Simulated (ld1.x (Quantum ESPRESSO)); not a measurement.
## Np (Z = 93), RRKJ: configuration errors across variants

Np, norm-conserving RRKJ (Kleinman–Bylander form), made with ld1.x (Quantum ESPRESSO) 7.5 (LDA (PZ), fully relativistic). Core [Xe] 4f14 5d10, reference 5f4 6s2 6p6 6d0 7s0 7p0 (charge +3). Waves: 6p (bound): rc 2.70 bohr; 6d (bound, empty): rc 2.30 bohr; 5f (bound): rc 1.40 bohr; 6s (bound): rc 1.65 bohr. Local part: the s channel. Core correction: a·sin(br)/r model core, default radius (core density twice the valence density).

Open shells are filled in proportion to 2j + 1 (rel_dist='average').

All-electron excitation energies from the reference (eV): (1) 5f4 6s2 6p6 6d1 7s2 7p0 -38.164; (2) 5f4 6s2 6p6 6d1 7s1 7p0 -31.111; (3) 5f4 6s2 6p6 6d1 7s0 7p0 -18.556; (4) 5f4 6s2 6p6 6d2 7s1 7p0 -36.044; (5) 5f4 6s2 6p6 6d2 7s0 7p0 -29.416; (6) 5f3 6s2 6p6 6d2 7s1 7p0 -27.633; (7) 5f3 6s2 6p6 6d0 7s0 7p0 34.153.

The default core radius of the base comes out at 1.08 bohr.

Tests that are not counted but printed errors over 1 eV. “wave 6s (bound): rc 1.65 bohr becomes 6s (bound): rc 2.40 bohr”: 5f4 6s2 6p6 6d1 7s2 7p0 (solver errors, printed error -1560 eV).

5 further variants failed, have other tests or another functional or relativity, and are left out.

Errors AE − PS in meV (a dash: test not solved or not reliable):

| change | (1) | (2) | (3) | (4) | (5) | (6) | (7) | bound ghosts |
| --- | --- | --- | --- | --- | --- | --- | --- | --- |
| base | +194 | +122 | -7.0 | +75 | -22 | -9.5 | +20 | not determined |
| wave 5f (bound): rc 1.40 bohr becomes 5f (bound): rc 1.20 bohr | +194 | +121 | -7.3 | +75 | -23 | -27 | +8.2 | not determined |
| wave 6p (bound): rc 2.70 bohr becomes 6p (bound): rc 2.88 bohr | +194 | +122 | -7.0 | +75 | -22 | -6.0 | +41 | not determined |
| core correction none | +197 | +125 | -4.1 | +82 | -14 | +48 | +57 | not determined |
| wave 6s (bound): rc 1.65 bohr becomes 6s (bound): rc 2.40 bohr | – | +2326 | -5.0 | +1815 | -15 | +2795 | -195 | not determined |
| type TM; local potential the d channel | +501 | +325 | -20 | +201 | -47 | +337 | -11 | none |
| core correction a·sin(br)/r model core inside 0.78 bohr | +194 | +122 | -7.1 | +75 | -23 | -14 | +17 | not determined |

Task: Give the same row for: all radii but the core radius scaled by about 0.81 (s 1.34, p 2.18, d 1.86, f 1.12 bohr).

Result: +173, +109, -4.5, +73, -12, -25, -78; bound ghosts: not determined.

Time and hardware: 8 timed runs behind this needed 3.1 to 4.6 s of wall time each (median 3.2 s), on one thread (processor not recorded).
